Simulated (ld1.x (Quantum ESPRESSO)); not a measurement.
Building the ultrasoft potential for Xe (LDA (PZ), fully relativistic).

```
Element                 : Xe
Generator               : ld1.x (Quantum ESPRESSO) 7.5
Type                    : ultrasoft
Functional              : LDA (PZ)
Relativity              : fully relativistic
Frozen core             : [Ar] 3d10 4s2
Valence charge          : 24
Reference configuration : 4p6 4d10 5s2 5p6
Partial waves           : 5s (bound): rcut 1.30, rcutus 1.70 bohr; 5s channel at -1.15 Ry: rcut 1.30, rcutus 1.70 bohr; 4p (bound): rcut 1.05, rcutus 1.40 bohr; 5p (bound): rcut 1.05, rcutus 1.40 bohr; 4d (bound): rcut 0.70, rcutus 0.95 bohr; 4d channel at -3.8 Ry: rcut 0.70, rcutus 0.95 bohr
Local potential         : all-electron potential smoothed inside 1.15 bohr (lloc = -2)
Core correction         : a·sin(br)/r model core, default radius (core density twice the valence density)
Augmentation charge     : built from norm-conserving waves at rcut, not smoothed further
```

Open shells are filled in proportion to 2j + 1 (rel_dist='average').

All-electron outer shells of the reference configuration (LDA (PZ), scalar-relativistic, ld1.x):

```json
{"shell": "3d", "level (eV)": "-653.87", "outermost node (bohr)": "–", "outermost maximum (bohr)": "0.23"}
{"shell": "4s", "level (eV)": "-196.99", "outermost node (bohr)": "0.36", "outermost maximum (bohr)": "0.66"}
{"shell": "4p", "level (eV)": "-141.02", "outermost node (bohr)": "0.36", "outermost maximum (bohr)": "0.69"}
{"shell": "4d", "level (eV)": "-59.45", "outermost node (bohr)": "0.34", "outermost maximum (bohr)": "0.75"}
{"shell": "5s", "level (eV)": "-19.98", "outermost node (bohr)": "0.85", "outermost maximum (bohr)": "1.63"}
{"shell": "5p", "level (eV)": "-8.39", "outermost node (bohr)": "0.92", "outermost maximum (bohr)": "1.91"}
```

Question: Is a potential produced?

Answer: No. ld1.x (Quantum ESPRESSO) 7.5 stopped with "compute_chi: chi too large beyond r_c": the function χ = (ε − T − V_loc)φ does not vanish beyond the cutoff radius.

Timing: the calculation behind this lasted 0.23 s of wall time on one thread (processor not recorded).
